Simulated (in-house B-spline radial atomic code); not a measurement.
**Cf III (Cf2+): [Kr] 4d10 4f14 5s1 5p6 5d10 5f9 6s2 6p6 7s2 (with a hole in an inner shell)**

Level of theory: Dirac-Hartree-Fock, average of configuration, Fermi nucleus of rms radius 5.84348 fm; calculated with a radial B-spline atomic code at the basis-set limit.

Screening seen three ways: the hydrogenic charge with the same mean radius, Z_r = [3n² - l(l+1)]/(2<r>), the one with the same energy, Z_e = n√(-2ε), and Slater's rules. Values are occupation-weighted means over j. An effective charge above Z reflects the relativistic contraction of the inner shells.

```csv
shell,electrons,ε (eV),<r> (bohr),Z_r,Z_e,Slater
1s,2,-136020,0.0124,120.96,99.99,97.70
2s,2,-26267,0.05115,117.31,87.88,93.85
2p,6,-21849,0.04843,103.25,80.15,93.85
3s,2,-6882.1,0.1335,101.12,67.47,86.75
3p,6,-5639,0.1381,90.48,61.07,86.75
3d,10,-4438.9,0.1279,82.08,54.19,76.85
4s,2,-1892,0.2887,83.12,47.17,70.25
4p,6,-1475.5,0.3103,74.13,41.65,70.25
4d,10,-1024,0.3235,64.91,34.70,58.85
4f,14,-592.29,0.3151,57.12,26.39,47.45
5s,1,-475.18,0.5946,63.07,29.55,40.70
5p,6,-332.88,0.6625,55.09,24.73,40.70
5d,10,-177.75,0.7699,44.81,18.07,27.85
6s,2,-94.26,1.282,42.12,15.79,13.45
6p,6,-56.224,1.556,34.06,12.20,13.45
5f,9,-40.726,1.054,29.87,8.65,18.20
7s,2,-20.668,3.162,23.25,8.63,4.85
```

The least bound orbital is 7s1/2 at -20.67 eV, and it is also the most diffuse (<r> = 3.162 bohr). The part-filled 5s shell lies below the filled 7s shell in orbital energy.

Spin-orbit splittings of the orbital energies (j = l + 1/2 above j = l - 1/2 when positive): 2p 5272 eV, 3p 1246 eV, 3d 241.4 eV, 4p 339.4 eV, 4d 61.32 eV, 4f 16.6 eV, 5p 86.03 eV, 5d 13.34 eV, 6p 16.28 eV, 5f 1.946 eV.

For the 1s electron the small component carries 14.8 % of the norm, the zero-frequency Breit interaction raises the level by 639 eV, self-energy by 455.3 eV, and vacuum polarisation lowers it by 125.2 eV.

The run behind this needed 2.2 s of wall time on one thread (processor not recorded).
